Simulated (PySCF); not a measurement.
Isomers of C4H14GeN2. Computed with PBE0-D3(BJ)/def2-SVP geometry optimisation, gas phase in PySCF. Energies are electronic, without zero-point or thermal terms, for one conformer each. No frequencies were run at this level. Point groups hold within 0.08 Å.

Task: Rank from lowest to highest electronic energy at this level (kcal/mol).
A. Ge(NMe2)2H2 (`C[N](C)[GeH2][N](C)C`)
B. GeH2(NHEt)2 (`[H][Ge]([H])([NH]CC)[NH]CC`)

Result: B (0.0), A (13.4).

```json
{"SMILES": "[H][Ge]([H])([NH]CC)[NH]CC", "E (Eh)": "-2346.33940", "E rel (kcal/mol)": "0.0", "dipole (D)": "0.36", "point group": "near C2", "A, B, C (MHz)": "6719, 717.7, 698.0"}
{"SMILES": "[H][Ge]([H])([N](C)C)[N](C)C", "E (Eh)": "-2346.31812", "E rel (kcal/mol)": "13.4", "dipole (D)": "0.80", "point group": "C2v", "A, B, C (MHz)": "2489, 1179, 1164"}
```

Task: How do the relative energies change in single points at B3LYP/pcSseg-1 (pcSseg-2 on Ge) (no added dispersion term) on the same geometries?

Result: 
| SMILES | PBE0-D3(BJ)/def2-SVP (kcal/mol) | B3LYP/pcSseg-1 (pcSseg-2 on Ge) (kcal/mol) | shift |
| --- | --- | --- | --- |
| [H][Ge]([H])([NH]CC)[NH]CC | 0.0 | 0.0 | 0.0 |
| [H][Ge]([H])([N](C)C)[N](C)C | 13.4 | 15.2 | +1.8 |

Each column counts from its own lowest isomer. The order is unchanged; the largest shift is 1.8 kcal/mol.

Wall-clock times with 21 atoms in the input: B3LYP/pcSseg-1 Ge:pcSseg-2 NMR shielding (2 runs), 26 to 73 s each; PBE0-D3(BJ)/def2-SVP geometry optimisation (2 runs), 93 s to 4.4 min each. They ran on 2 threads of AMD EPYC 7B13 or Intel Xeon at 2.5 GHz. The times give a sense of scale, and aren't a controlled comparison. The hosts were shared, so the times are rough.
